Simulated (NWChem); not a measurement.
Molecule: CH3NO2Si; SMILES C1=N[Si@@H](O1)O

```xyz
8

O     -0.0162    -1.8576    -0.4091
Si     0.0496    -0.4507     0.4229
N      1.1391     0.8537    -0.0790
C      0.0436     1.4971    -0.2661
O     -1.1003     0.7873    -0.0530
H      0.1305    -1.8362    -1.3603
H     -0.0498    -0.8014     1.8507
H     -0.0777     2.5507    -0.5651
```
Atoms are numbered in this order, from 1.

All runs: NWChem. Pople sets run with spherical d functions. All runs use the structure optimised with PBE0/def2-SVP. Ions are spin-unrestricted doublets at the neutral geometry; other ion states weren't tried.

| level | vertical ionisation energy, ΔSCF (eV) | −ε(HOMO) (eV) | ΔSCF minus −ε(HOMO) (eV) |
|---|---|---|---|
| B3LYP/6-31+G* | 10.38 | 7.81 | 2.57 |
| PBE/6-31+G* | 10.12 | 6.53 | 3.59 |
| Hartree-Fock/6-31+G* | 9.44 | 11.50 | -2.06 |
| LDA (Slater exchange, VWN5)/6-31+G* | ? | ? | ? |
| PBE0/6-31+G* | 10.35 | 8.06 | 2.29 |

Q: What belongs in the gaps?

A: 
- LDA (Slater exchange, VWN5)/6-31+G*, vertical ionisation energy, ΔSCF (eV): 10.37
- LDA (Slater exchange, VWN5)/6-31+G*, −ε(HOMO) (eV): 6.68
- LDA (Slater exchange, VWN5)/6-31+G*, ΔSCF minus −ε(HOMO) (eV): 3.69
